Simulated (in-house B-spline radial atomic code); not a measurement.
Ionisation energies along the 101-electron series, configuration [Rn] 5f14 6d1, as differences of self-consistent energies. NIST's values go from ground level to ground level; the uncertainty of those that are theory runs from under 0.1 % in few-electron ions to several per cent in heavy many-electron ones. Computed with an all-electron radial atomic-structure program (B-spline basis): non-relativistic Hartree-Fock, average of the configuration, point nuclei.

For ions that NIST doesn't list, the configuration is carried over from the isoelectronic series.

This level leaves out relativity, spin-orbit splitting included, which matters for heavy ions.

| ion | configuration after | ionisation energy (eV) | IE/(q+1)² (eV) | -ε less Coulomb ΔSCF (eV) | tabulated value (eV) | tabulated kind | computed minus tabulated (eV) |
| --- | --- | --- | --- | --- | --- | --- | --- |
| Db4+ | [Rn] 5f14 | 44.9 | 1.798 | 0.32757 | 43 | tabulated theory | 1.9 |
| Sg5+ | [Rn] 5f14 | 59.6 | 1.6545 | 0.3439 | 59.3 | semi-empirical | 0.3 |
| Bh6+ | [Rn] 5f14 | 75.3 | 1.5368 | 0.35538 | 74.9 | semi-empirical | 0.4 |
| Hs7+ | [Rn] 5f14 | ? | ? | ? | ? | semi-empirical | ? |
| Mt8+ | [Rn] 5f14 | ? | ? | ? | ? | tabulated theory | ? |
| Ds9+ | [Rn] 5f14 | 128.8 | 1.2879 | 0.37659 | 128 | tabulated theory | 0.8 |
| Rg10+ | [Rn] 5f14 | 148.6 | 1.228 | 0.38152 | - | - | - |
| Cn11+ | [Rn] 5f14 | 169.3 | 1.1759 | 0.38591 | - | - | - |
| Fl13+ | [Rn] 5f14 | 213.6 | 1.0897 | 0.3936 | - | - | - |
| Mc14+ | [Rn] 5f14 | ? | ? | ? | - | - | - |
| Lv15+ | [Rn] 5f14 | 261.4 | 1.0212 | 0.40038 | - | - | - |
| Ts16+ | [Rn] 5f14 | 286.7 | 0.99191 | 0.40353 | - | - | - |
| Og17+ | [Rn] 5f14 | 312.8 | 0.96534 | 0.40657 | - | - | - |

Question: Fill in the row of Hs7+.

Answer: ionisation energy (eV): 92.1; IE/(q+1)² (eV): 1.4393; -ε less Coulomb ΔSCF (eV): 0.36402; tabulated value (eV): 91.7; computed minus tabulated (eV): 0.4.

Question: Fill in the row of Mt8+.

Answer: ionisation energy (eV): 110.0; IE/(q+1)² (eV): 1.3575; -ε less Coulomb ΔSCF (eV): 0.37088; tabulated value (eV): 109; computed minus tabulated (eV): 1.0.

Question: Fill in the row of Mc14+.

Answer: ionisation energy (eV): 237.1; IE/(q+1)² (eV): 1.0536; -ε less Coulomb ΔSCF (eV): 0.39708.

Question: How far is this level of theory from the measured and semi-empirical values?

Answer: Over those 3 rows the differences run from +0.264 to +0.416 eV (mean absolute value 0.36 eV). The calculation leaves out relativity, correlation and, in open shells, the multiplet splittings that an average leaves out.

Run times: 26 timed runs behind this took 0.08 to 0.18 s of wall time each (median 0.14 s), on one thread (processor not recorded).
